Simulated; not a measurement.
A nudged elastic band was laid between two geometries of AlF$_{3}$H$_{2}$ (6 atoms, charge 0, multiplicity 1).

All numbers below come from RKS B3LYP-D4/def2-SVP.

```
movable images  : 5
climbing image  : yes
spring          : 5.0 eV/Å²
optimiser       : quadratic models (default)
start path      : through a guess of the saddle point
force threshold : 0.05 eV/Å
iteration limit : 60
end points      : relaxed
```

Image 0:

```xyz
6
Properties=species:S:1:pos:R:3
Al 0.005 0.069 0.104
H 0.003 0.625 1.580
F 1.421 0.082 -0.770
F -1.425 0.010 -0.747
F 0.058 -1.850 0.753
H 0.065 -1.835 1.692
```

Image 6:

```xyz
6
Properties=species:S:1:pos:R:3
Al 0.019 -0.596 -0.226
H 0.013 0.159 1.846
F 1.420 0.208 -0.563
F -1.424 0.139 -0.538
F 0.062 -2.208 0.141
H 0.038 -0.601 1.951
```

Q: Which bonds break or form, and what moves?

A: Bonds broken: Al1–H2, F5–H6. Bonds formed: H2–H6. AlF3H2 becomes AlF3 + H2.

Q: Give the energies along the band, and the barrier.

A: The run converged. The highest image is number 3 of 0 to 6, 0.180 eV above the first end and 1.233 eV above the last; the last end lies 1.053 eV below the first. A vibrational analysis at the climbing image gives one clearly imaginary mode, 746i cm⁻¹: a first-order saddle point. The orbitals stay closed-shell, which can raise the energy where a bond breaks towards radicals; this wasn't checked here.

```
image  path coordinate (Å)  energy (eV)  Al1–H2 (Å)  F5–H6 (Å)  H2–H6 (Å)
    0                 0.00        0.000        1.58       0.94       2.46
    1                 0.32        0.024        1.59       0.95       2.03
    2                 0.64        0.091        1.61       0.97       1.61
    3                 0.96        0.180        1.68       1.08       1.21
    4                 1.36       -0.418        1.85       1.49       0.86
    5                 1.77       -0.957        2.09       1.95       0.77
    6                 2.18       -1.053        2.20       2.42       0.77
```

Q: What is the geometry of the highest image?

A: 
```xyz
6
Properties=species:S:1:pos:R:3
Al 0.011 -0.174 0.025
H 0.020 0.065 1.687
F 1.431 0.154 -0.757
F -1.436 0.088 -0.733
F 0.058 -1.887 0.800
H 0.044 -1.144 1.589
```

Q: What are the harmonic wavenumbers there?

A: 746i, 169, 229, 318, 469, 698, 795, 962, 1147, 1176, 1688, 2146 cm⁻¹.

Run time: 100 s on 1 thread of Arm Neoverse V1 (shared host), peak memory 0.13 GiB.
